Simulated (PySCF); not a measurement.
## Bond length, frequency and bond energy of RaCl by level of theory

State: ²Σ⁺ (doublet), unpaired electrons σ ↑. Set-up: basis Ra cc-pVTZ-X2C, Cl cc-pVTZ-DK; spin-free X2C with a Gaussian nucleus; PySCF 2.14. De refers to Ra + Cl in their high-spin ground configurations, without counterpoise correction. The functionals are run spin-unrestricted. A positive dipole means Ra(−)Cl(+).

```json
{"Level": "UHF", "Re (Å)": "2.876", "ωe (cm⁻¹)": "238", "De (eV)": "3.57", "μ (D)": "-5.82", "CPU s a point (SCF and correlation, without the integrals)": "3.6"}
{"Level": "UHF-MP2", "Re (Å)": "2.795", "ωe (cm⁻¹)": "253", "De (eV)": "4.20", "μ (D)": "n/a", "CPU s a point (SCF and correlation, without the integrals)": "6.6"}
{"Level": "UHF-SCS-MP2", "Re (Å)": "2.812", "ωe (cm⁻¹)": "249", "De (eV)": "4.04", "μ (D)": "n/a", "CPU s a point (SCF and correlation, without the integrals)": "n/a"}
{"Level": "UHF-CCSD", "Re (Å)": "2.812", "ωe (cm⁻¹)": "250", "De (eV)": "3.99", "μ (D)": "n/a", "CPU s a point (SCF and correlation, without the integrals)": "n/a"}
{"Level": "UHF-CCSD(T)", "Re (Å)": "2.806", "ωe (cm⁻¹)": "251", "De (eV)": "4.03", "μ (D)": "n/a", "CPU s a point (SCF and correlation, without the integrals)": "220"}
{"Level": "PBE", "Re (Å)": "2.784", "ωe (cm⁻¹)": "249", "De (eV)": "4.30", "μ (D)": "-5.59", "CPU s a point (SCF and correlation, without the integrals)": "3.3"}
{"Level": "TPSS", "Re (Å)": "2.790", "ωe (cm⁻¹)": "251", "De (eV)": "4.38", "μ (D)": "-5.61", "CPU s a point (SCF and correlation, without the integrals)": "4.8"}
{"Level": "r²SCAN", "Re (Å)": "2.791", "ωe (cm⁻¹)": "250", "De (eV)": "4.60", "μ (D)": "-5.81", "CPU s a point (SCF and correlation, without the integrals)": "4.6"}
{"Level": "M06-L", "Re (Å)": "2.812", "ωe (cm⁻¹)": "245", "De (eV)": "4.14", "μ (D)": "-5.79", "CPU s a point (SCF and correlation, without the integrals)": "9.7"}
{"Level": "PBE0", "Re (Å)": "2.783", "ωe (cm⁻¹)": "254", "De (eV)": "4.29", "μ (D)": "-5.70", "CPU s a point (SCF and correlation, without the integrals)": "6.6"}
{"Level": "B97-3", "Re (Å)": "2.809", "ωe (cm⁻¹)": "245", "De (eV)": "4.04", "μ (D)": "-5.72", "CPU s a point (SCF and correlation, without the integrals)": "11"}
{"Level": "HSE06", "Re (Å)": "2.787", "ωe (cm⁻¹)": "253", "De (eV)": "4.26", "μ (D)": "-5.80", "CPU s a point (SCF and correlation, without the integrals)": "72"}
{"Level": "B2PLYP", "Re (Å)": "2.811", "ωe (cm⁻¹)": "248", "De (eV)": "4.07", "μ (D)": "-5.94", "CPU s a point (SCF and correlation, without the integrals)": "7.1"}
```

Question: Which functional lies closest to UHF-CCSD(T) in De, which farthest, and by how much do they differ from it?

Answer: Closest is B97-3 (+0.3 pm in Re, -2.4 % in ωe, +0.01 eV in De against UHF-CCSD(T) in the same basis), farthest r²SCAN (-1.5 pm in Re, -0.4 % in ωe, +0.57 eV in De). CCSD(T) converges more slowly with the basis than the functionals do and binds too weakly in this one, so the order can change at the basis-set limit.

Question: What does second-order correlation do here, going from UHF to UHF-MP2?

Answer: UHF-MP2 less UHF: -8.1 pm in Re, +6.3 % in ωe, +0.63 eV in De. Correlation nearly always deepens the well. The bond shortens, as in weak, metallic or heavy-atom bonds, where dispersion and the correlation of outer-core electrons pull the atoms together.

Question: What does the triples do here, going from UHF-CCSD to UHF-CCSD(T)?

Answer: UHF-CCSD(T) less UHF-CCSD: -0.6 pm in Re, +0.4 % in ωe, +0.04 eV in De. Correlation nearly always deepens the well. The bond shortens, as in weak, metallic or heavy-atom bonds, where dispersion and the correlation of outer-core electrons pull the atoms together.

Correlated steps freeze 39 core orbitals. These are scalar-relativistic numbers at best; spin–orbit coupling would shift them, the dissociation energy most. B2PLYP dipoles, levels and charges come from its SCF part alone. The state is the lowest determinant that a PBE0 search found; another state may lie lower at other levels.

The whole job (state search and all levels along the bond) took about 37 min on 2 threads of Arm Neoverse V1 (shared host), peak memory 4.7 GiB.
